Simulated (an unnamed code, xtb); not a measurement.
Species: C$_{3}$H$_{2}$F$_{2}$O (charge 0, singlet). SMILES: FC1=C(F)OC1
Structure (B3LYP-D3(BJ)/def2-TZVP (unnamed code) minimum search):
```
C
F 1 1.3264
C 1 1.3269 2 138.06
F 3 1.3046 1 140.80 2 0.00
O 3 1.3760 4 120.36 1 180.00
C 5 1.4904 3 86.66 4 180.00
H 6 1.0881 5 109.59 3 -118.09
H 6 1.0881 7 112.43 5 122.14
```
Charge 0, spin multiplicity 1.

Harmonic wavenumbers from GFN2-xTB (xtb, at its own minimum), cm⁻¹: 262, 270, 284, 445, 491, 676, 769, 941, 1002, 1052, 1073, 1169, 1255, 1314, 1419, 1839, 3005, 3008.

Q: Give the harmonic wavenumbers at B3LYP-D3(BJ)/def2-TZVP (unnamed code, finite differences of forces, unscaled).

A: 258, 281, 309, 483, 601, 715, 759, 871, 1018, 1100, 1104, 1206, 1301, 1376, 1496, 1865, 3085, 3150 cm⁻¹. Zero-point energy 30.0 kcal/mol.

Q: From these and the geometry, give the ideal-gas thermochemistry at 298.15 K and 1 atm (rigid rotor, harmonic oscillator).

A: Point group Cs, rotational symmetry number 1. Rotational constants 5.471, 3.717, 2.246 GHz. S(trans) 39.47, S(rot) 26.36, S(vib) 6.72, S(elec, spin only) 0.00, S 72.5 cal/(mol K). H(298) - H(0) 3.69 kcal/mol; G - E(el) 12.1 kcal/mol.
